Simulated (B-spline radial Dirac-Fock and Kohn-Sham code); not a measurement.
Total and shell-resolved photoionisation of Th³⁺

System: the Th³⁺ ion, configuration [Rn] 5f1.

These are calculated numbers from a B-spline atomic structure program; the model is Dirac-Hartree-Slater photoionisation with all multipoles and Dirac-Fock thresholds.

Computed thresholds (eV): K 109670.2, L1 20505.2, L2 19720.3, L3 16327.6, M1 5218.5, M2 4864.8, M3 4080.7, M4 3520.1, M5 3361.5, N1 1363.2, N2 1204.6, N3 1000.8, N4 746.0, N5 708.3, N6 371.9, N7 362.7, O1 325.4, O2 262.9, O3 216.8, O4 122.1, O5 115.3, O6 26.84, O7 26.35, P1 73.43, P2 53.46, P3 45.31.

| photon energy (eV) | total (b) | K (%) | L (%) | M (%) | N (%) | O (%) | P (%) |
| --- | --- | --- | --- | --- | --- | --- | --- |
| 34.5 | 3.135e+06 | – | – | – | – | 100.0 | – |
| 119 | 3.521e+06 | – | – | – | – | 89.9 | 10.1 |
| 220 | 796600 | – | – | – | – | 84.6 | 15.4 |
| 318 | 586000 | – | – | – | – | 87.4 | 12.6 |
| 349 | 600300 | – | – | – | – | 89.1 | 10.9 |
| 417 | 2.514e+06 | – | – | – | 78.7 | 19.3 | 2.1 |
| 567 | 4.475e+06 | – | – | – | 90.4 | 8.8 | 0.8 |
| 1530 | 1.174e+06 | – | – | – | 89.4 | 9.9 | 0.7 |
| 1940 | 718100 | – | – | – | 88.3 | 10.9 | 0.8 |
| 2280 | 506600 | – | – | – | 87.5 | 11.6 | 0.9 |
| 2940 | 287500 | – | – | – | 86.3 | 12.7 | 1.0 |
| 4670 | 379400 | – | – | 74.1 | 21.8 | 3.7 | 0.3 |
| 6290 | 202500 | – | – | 76.4 | 19.6 | 3.6 | 0.4 |
| 10700 | 53300 | – | – | 76.0 | 19.5 | 4.0 | 0.5 |
| 10900 | 50840 | – | – | 76.0 | 19.5 | 4.0 | 0.5 |
| 18500 | 30730 | – | 58.0 | 31.7 | 8.2 | 1.8 | 0.3 |
| 19400 | 27030 | – | 57.8 | 31.9 | 8.3 | 1.8 | 0.3 |
| 19500 | 26650 | – | 57.8 | 31.9 | 8.3 | 1.8 | 0.3 |
| 23000 | 28370 | – | 74.3 | 19.4 | 5.0 | 1.1 | 0.2 |
| 26600 | 19560 | – | 74.6 | 19.1 | 5.0 | 1.1 | 0.2 |
| 52500 | 3268 | – | 75.4 | 18.5 | 4.9 | 1.1 | 0.2 |
| 90500 | 751.8 | – | 75.5 | 18.3 | 4.8 | 1.1 | 0.2 |
| 120000 | 1526 | 77.1 | 17.3 | 4.2 | 1.1 | 0.3 | 0.0 |

Run: 5.9 s of CPU time on 1 thread of Intel(R) Xeon(R) 6975P-C (shared host), peak memory 0.54 GiB.
